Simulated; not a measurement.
Mulliken charges of CH6BClSi, SMILES `CB([SiH3])Cl` from ωB97M-V/def2-TZVPP (PBE0-D4/def2-TZVP geometry).

```json
{"atom": "C1", "x (Å)": "-0.588", "y (Å)": "1.316", "z (Å)": "-0.663", "charge (e)": "-0.297"}
{"atom": "B2", "x (Å)": "-0.310", "y (Å)": "-0.207", "z (Å)": "-0.541", "charge (e)": "0.101"}
{"atom": "Si3", "x (Å)": "0.768", "y (Å)": "-1.066", "z (Å)": "0.944", "charge (e)": "0.015"}
{"atom": "Cl4", "x (Å)": "-0.968", "y (Å)": "-1.307", "z (Å)": "-1.745", "charge (e)": "-0.096"}
{"atom": "H5", "x (Å)": "0.323", "y (Å)": "1.898", "z (Å)": "-0.495", "charge (e)": "0.121"}
{"atom": "H6", "x (Å)": "-1.258", "y (Å)": "1.599", "z (Å)": "0.161", "charge (e)": "0.122"}
{"atom": "H7", "x (Å)": "-1.052", "y (Å)": "1.621", "z (Å)": "-1.602", "charge (e)": "0.115"}
{"atom": "H8", "x (Å)": "0.003", "y (Å)": "-2.179", "z (Å)": "1.569", "charge (e)": "-0.021"}
{"atom": "H9", "x (Å)": "1.146", "y (Å)": "-0.093", "z (Å)": "2.007", "charge (e)": "-0.038"}
{"atom": "H10", "x (Å)": "2.020", "y (Å)": "-1.633", "z (Å)": "0.368", "charge (e)": "-0.022"}
```

Task: By hand: the dipole of these point charges (1 e Å = 4.8032 D).

Result: Σ q r = (-0.076, 0.394, -0.018) e Å, of length 0.402 e Å = 1.93 D.

Task: How does the dipole of the full density compare? (Best estimate.)

Result: Computed: (-0.025, 0.272, 0.041) e Å, 1.33 D; the point charges give 1.45 times that, at 12° from its direction.

Point charges leave out the atoms' own dipoles, such as those of lone pairs, and Mulliken's split depends on the basis, so the two needn't agree.

Wall-clock times of runs on this molecule (10 atoms): PBE0-D4/def2-TZVPP single point, 6.5 s; B97M-V/def2-TZVPP single point, 13 s; wB97M-V/def2-TZVPP single point, 20 s; PBE0-D4/def2-TZVP relaxation, 4.2 min; PBE0-D4/def2-TZVP vibrational analysis, 7.9 min. They ran on 2 threads (processor not recorded). The program was a development build.
